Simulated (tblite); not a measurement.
C3H4BrF.
Cartesian coordinates in Å at the GFN2-xTB level; atoms count from 1:
```xyz
9
C3H4BrF angstrom
F      1.1315    1.3844    1.0784
C      1.3222    0.5172    0.0744
C      0.3718   -0.3021   -0.3413
C     -0.9996   -0.3366    0.2239
Br    -2.3238    0.0757   -1.1761
H      2.3258    0.5660   -0.3203
H      0.5882   -0.9744   -1.1569
H     -1.1385    0.4059    1.0075
H     -1.2640   -1.3301    0.5851
```

Level: GFN2-xTB in tblite, geometry and Hessian alike; calculated harmonic values, unscaled, isolated species. Against measured fundamentals such values can be off by several per cent, at times by over 20. One conformer, not necessarily the lowest.

Harmonic wavenumbers (cm⁻¹): 47.8, 200.4, 213.9, 410.8, 561.4, 659.4, 795.0, 870.3, 895.4, 996.0, 1084.1, 1138.8, 1201.5, 1232.0, 1303.9, 1419.0, 1713.2, 2985.8, 3015.1, 3089.1, 3107.7.

A = 10711, B = 1173, C = 1137 MHz; mass 137.948 u (most abundant isotopes); point group C1, symmetry number 1.

Problem. What is the zero-point energy?

Solution. Half the sum of the wavenumbers: 13470 cm⁻¹ = 38.51 kcal/mol.

Problem. What is S at 298.15 K and 1 bar for an ideal gas of classical rigid rotors and harmonic oscillators?

Solution. Translation 40.70, rotation 27.51, vibration 11.70: S = 79.9 cal/(mol K).

Problem. And Cp and H(298.15 K) − H(0)?

Solution. Cp = 20.36 cal/(mol K), of which vibrations give 12.41 (their classical limit is 21 R = 41.7); H(298.15 K) − H(0) = 4.18 kcal/mol without the zero-point energy, 1.81 from vibrations.

Problem. How do the functions run with temperature in this model?

Solution. 
```tsv
T (K)	S (cal/(mol K))	Cp (cal/(mol K))	H − H(0) (kcal/mol)	G − H(0) (kcal/mol)	ln q(vib)
50	55.6	10.0	0.45	-2.33	0.30
100	63.2	12.1	1.00	-5.32	0.81
373.15	84.8	23.7	5.83	-25.83	3.61
500	92.5	28.5	9.15	-37.08	4.93
750	105.3	34.9	17.14	-61.87	7.49
1000	116.0	38.9	26.39	-89.57	9.90
```

q(vib) and H(0) count from the zero-point level.

Problem. Blend soft modes into free rotors: weight 1/[1 + (100 cm⁻¹/ν̃)⁴] for the oscillator and the rest for a rotor with moment μB/(μ + B), μ = h/(8π²ν), B = 10⁻⁴⁴ kg m². What vibrational entropy results?

Solution. 10.46 cal/(mol K) in place of 11.70, which changes −T·S at 298.15 K by +0.37 kcal/mol.

Hindered rotation and anharmonicity are outside this model. Other conformers, if any are populated, would add a mixing term that is left out. The structure is chiral; the term R ln 2 for an equal mix with its mirror image is left out.
